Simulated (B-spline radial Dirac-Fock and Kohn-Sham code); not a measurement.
These are calculated numbers from a radial B-spline solver; the model is Dirac-Fock (average of configuration) total-energy differences with a finite nucleus, the Breit interaction including its frequency dependence, and self-energy and vacuum-polarisation corrections. Free neutral atoms.

Task: Order these X-ray lines by photon energy, lowest first.
A. Tc Lγ3
B. Nd Lβ15
C. Es Mζ1
D. Pm Lγ5
E. Ce Lβ1
F. Lr Mα1

Result: A (3009.1 eV), C (3030.7 eV), F (4220.8 eV), E (5262.2 eV), B (6084.8 eV), D (6672.4 eV).
